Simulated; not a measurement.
Reaction (formal exchange of groups at the Al–O bond): `[OH][AlH][CH2]S` + `CCC=S` → `[CH3][AlH][CH2]S` + `OCC=S`

Calculated with an electronic-structure code (gas phase, PBE0-D4/def2-TZVP geometries, no zero-point term in ΔE). CCSD(T)/CBS adds triple-zeta CCSD(T) − MP2 to the extrapolated MP2 energy (def2 sets, frozen cores). DFT in def2-TZVPP. Each species was taken in one conformer, which may not be the lowest. Close contacts that the SMILES don't draw, and that count in the energies: S···Al 2.50 Å in `[CH3][AlH][CH2]S`.

**Question.** Is it downhill or uphill in electronic energy at CCSD(T)/CBS, and by how much? (Estimate.)

**Answer.** The calculation gave: Uphill: ΔE = +38.9 kcal/mol.

**Question.** What do these levels give: LDA (SPW92), PBE-D4, r2SCAN-D4, B97M-V, PBE0-D4, revPBE, BLYP, PBE0, LC-ωPBE, HF/def2-TZVPP, SCS-MP2/def2-TZVPP, SCS-MP2/def2-QZVPP? (An estimate is asked.)

**Answer.** The calculation gave: LDA (SPW92) 29.0, PBE-D4 31.6, r2SCAN-D4 34.0, B97M-V 35.4, PBE0-D4 33.8, revPBE 32.7, BLYP 36.6, PBE0 34.0, LC-ωPBE 36.6, HF/def2-TZVPP 43.7, SCS-MP2/def2-TZVPP 40.8, SCS-MP2/def2-QZVPP 41.4 kcal/mol.

**Question.** What do rigid-rotor, harmonic-oscillator terms from PBE0-D4/def2-TZVP frequencies (298.15 K, 1 bar) make of the CCSD(T)/CBS value? (An estimate is asked.)

**Answer.** The program gave: ΔZPE = -1.0 kcal/mol, ΔH = +37.8 kcal/mol, ΔS = -21 J/(mol·K), ΔG = +39.3 kcal/mol. Modes under 50 cm⁻¹ make the entropy rough.

Largest T1 diagnostic among the species: 0.016.

In def2-TZVPP, CCSD(T) changes the Hartree–Fock value by −5.4 kcal/mol (the triples alone add −1.4 kcal/mol) and MP2 changes it by −3.9 kcal/mol. Leaving LDA and LC-ωPBE aside and taking each functional with its dispersion term where it has one, the values, not all of them listed here, spread over 8.0 kcal/mol, from PBE-D4 to BHLYP-D4. LDA lies −2.9 kcal/mol from PBE without D4.

Wall times of runs on species here (8 to 11 atoms): PBE-D4/def2-TZVPP single point (4 runs), 2.6 to 4.3 s each; BHLYP-D4/def2-TZVPP single point (4 runs), 3 to 5 s each; r2SCAN-D4/def2-TZVPP single point (4 runs), 4.5 to 8.5 s each; B97M-V/def2-TZVPP single point (4 runs), 8.5 to 16 s each; PBE0-D4/def2-TZVP relaxation (4 runs), 24 s to 1.7 min each; PBE0-D4/def2-TZVP vibrational analysis (4 runs), 1.7 to 3.6 min each. They ran on 2 threads of AMD EPYC 7B13 or Arm Neoverse V1. The hosts were shared, and the program was a development build.
